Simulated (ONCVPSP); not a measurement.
rhodium (Rh): ONCV pseudisation with PBE, fully relativistic reference atom.

- Element: rhodium (Rh)
- Generator: ONCVPSP 4.0.1
- Type: optimised norm-conserving Vanderbilt (ONCV)
- Functional: PBE
- Relativity: fully relativistic
- Frozen core: [Kr]
- Valence charge: 9
- Reference configuration: 4d8 5s0.5 (charge +0.5)
- Partial waves: 5s: rc 2.30 bohr, ncon 3, nbas 7, qcut 2.5 1/bohr, 2 projectors, debl 1.8 Ha; p scattering state at 0.28 Ha: rc 1.85 bohr, ncon 4, nbas 8, qcut 3.9 1/bohr, 1 projector; 4d: rc 1.40 bohr, ncon 5, nbas 8, qcut 6.6 1/bohr, 2 projectors, debl 3.9 Ha
- Local potential: polynomial inside 1.25 bohr (lpopt 1, dvloc0 3 Ha)
- Core correction: none

Open shells are filled in proportion to 2j + 1.

All-electron outer shells of the reference configuration (PBE, scalar-relativistic, ld1.x):

| shell | level (eV) | outermost node (bohr) | outermost maximum (bohr) |
| --- | --- | --- | --- |
| 4p | -54.11 | 0.47 | 0.94 |
| 4d | -9.60 | 0.46 | 1.15 |
| 5s | -7.42 | 1.19 | 2.57 |

**Question.** Does this generation succeed?

**Answer.** No. ONCVPSP 4.0.1 stopped with "optimize: ERROR ps0norm > uunorm, code will stop": the continuity conditions at rc already need more norm inside rc than the all-electron wave has, so norm conservation cannot be met. It happened in the p channel.

The ONCVPSP run behind this lasted 0.75 s of wall time on one thread (processor not recorded).
